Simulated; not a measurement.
Results of a calculation; reference values are marked as such.
All-electron atom: the calcium ion Ca3+ in [Ne] 3s2 3p5. Level of theory: scalar-relativistic Kohn-Sham, exchange-only r2SCAN, spin-unpolarised, spherical densities, finite nucleus; meta-GGA in the generalised Kohn-Sham scheme; Fermi nuclear charge, rms radius 3.4776 fm (a radial shooting solver on a logarithmic mesh with Libxc functionals).

Unscreened Slater integrals over Kohn-Sham orbitals (cm^-1).

| integral | value |
|---|---|
| F0(3p,3p) | 163730 |
| F2(3p,3p) | 83121 |
| F0(3p,3s) | 169120 |
| G1(3p,3s) | 113180 |
| F0(3p,2p) | 221540 |
| F2(3p,2p) | 41914 |
| G0(3p,2p) | 16610 |
| G2(3p,2p) | 17010 |
| F0(3p,2s) | 218080 |
| G1(3p,2s) | 12715 |
| F0(3s,3s) | 175140 |
| F0(3s,2p) | 232040 |
| G1(3s,2p) | 18412 |
| F0(3s,2s) | 229290 |
| G0(3s,2s) | 14799 |
| F0(2p,2p) | 614380 |
| F2(2p,2p) | 287350 |
| F0(2p,2s) | 574290 |
| G1(2p,2s) | 336480 |
| F0(2s,2s) | 547960 |

Derived for the open shells (J is the average intra-shell exchange parameter used in DFT+U). 3p: J = F2/5 = 16620 cm^-1.

Cost: the calculation behind this took 0.07 s (wall time) on one thread (processor not recorded).
